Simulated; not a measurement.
Consider the ligand exchange at a B–O bond: `OBOBF` + CH₃SH → `CSBO` + `OBF`.

Program: an electronic-structure code. Geometries: PBE0-D4/def2-TZVP. ΔE: electronic, gas phase. CCSD(T)/CBS adds triple-zeta CCSD(T) − MP2 to the extrapolated MP2 energy (def2 sets, frozen cores). This one scheme is used for every species. Functionals use def2-TZVPP. One conformer a species, not always the lowest.

`OBOBF`:

Z-matrix (Å, degrees):
```
B
O 1 1.365
O 1 1.352 2 118.5
H 1 1.197 2 119.0 3 -177.6
B 2 1.345 1 136.5 3 -41.0
H 3 0.959 1 113.1 2 -178.1
F 5 1.327 2 120.1 1 -25.1
H 5 1.193 2 120.8 1 157.4
```

CH₃SH:

Z-matrix (Å, degrees):
```
C
S 1 1.806
H 1 1.089 2 111.5
H 1 1.089 2 111.5 3 -123.8
H 1 1.090 2 106.2 3 118.1
H 2 1.342 1 97.1 3 61.9
```

`CSBO`:

```xyz
9

C     0.776   -0.458   -1.371
S    -0.166    0.939   -0.711
B    -0.566    0.380    0.945
O    -1.287    1.210    1.738
H     0.852   -1.247   -0.624
H     0.273   -0.845   -2.257
H     1.775   -0.121   -1.645
H    -0.196   -0.700    1.319
H    -1.460    0.842    2.606
```

`OBF`:

Cartesian coordinates in Å:
```
O 0.755 -0.042 -0.660
B -0.334 0.228 0.079
F -0.637 -0.530 1.131
H 1.251 -0.806 -0.347
H -1.035 1.150 -0.203
```

```tsv
species	r2SCAN-D4 energy (Eh)
`OBOBF`	-301.97933
CH₃SH	-438.67311
`CSBO`	-539.41805
`OBF`	-201.22178
```

(1) Work out ΔE.

Largest T1 diagnostic among the species: 0.014.

## Answers

(1) ΔE = (-539.41805) + (-201.22178) − (-301.97933) − (-438.67311) = 0.01261 Eh = +7.9 kcal/mol. CCSD(T)/CBS gives +8.8 kcal/mol.

From PBE to PBE0 (25 % exact exchange), in def2-TZVPP and without D4, ΔE moves by +1.3 kcal/mol. Leaving LDA and LC-ωPBE aside and taking each functional with its dispersion term where it has one, the values, not all of them listed here, spread over 5.6 kcal/mol, from revPBE-D4 to BHLYP-D4. At CCSD(T), def2-SVP lies +1.2 kcal/mol from the extrapolated value and def2-TZVPP −0.1 kcal/mol.

Wall-clock times of runs on species here (5 to 9 atoms): revPBE-D4/def2-TZVPP single point (4 runs), 0.3 to 1.8 s each; PBE0-D4/def2-TZVPP single point (4 runs), 0.35 to 2.4 s each; BHLYP-D4/def2-TZVPP single point (4 runs), 0.4 to 2.4 s each; PBE-D4/def2-TZVPP single point (4 runs), 0.4 to 2.3 s each; PBE0-D4/def2-TZVP relaxation (4 runs), 2.7 to 72 s each; PBE0-D4/def2-TZVP vibrational analysis (4 runs), 7.5 s to 1.7 min each. They ran on 2 to 4 threads of Arm Neoverse V2 or Intel Xeon 6975P-C (where recorded). Some hosts were shared, so the times are rough. The program was a development build.
